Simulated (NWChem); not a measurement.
Two isomers of C4H5FO, each optimised at PBE0/def2-SVP with NWChem. Flexible species stand in one conformer each, which need not be the lowest. 

A: CC1=C(F)OC1
B: O=CC1(F)CC1

Q: Which is lower in energy, by how much, and how do their other properties compare?

A: B is lower by 12.8 kcal/mol in electronic energy; with zero-point energies, B − A = -13.6 kcal/mol.
|  | A | B |
|---|---|---|
| highest occupied level (eV) | -6.30 | -7.66 |
| orbital gap (eV) | 7.58 | 6.70 |
| dipole (D) | 2.24 | 1.55 |
| highest harmonic frequency (cm⁻¹) | 3166 | 3273 |
| zero-point energy (kcal/mol) | 52.8 | 52.0 |
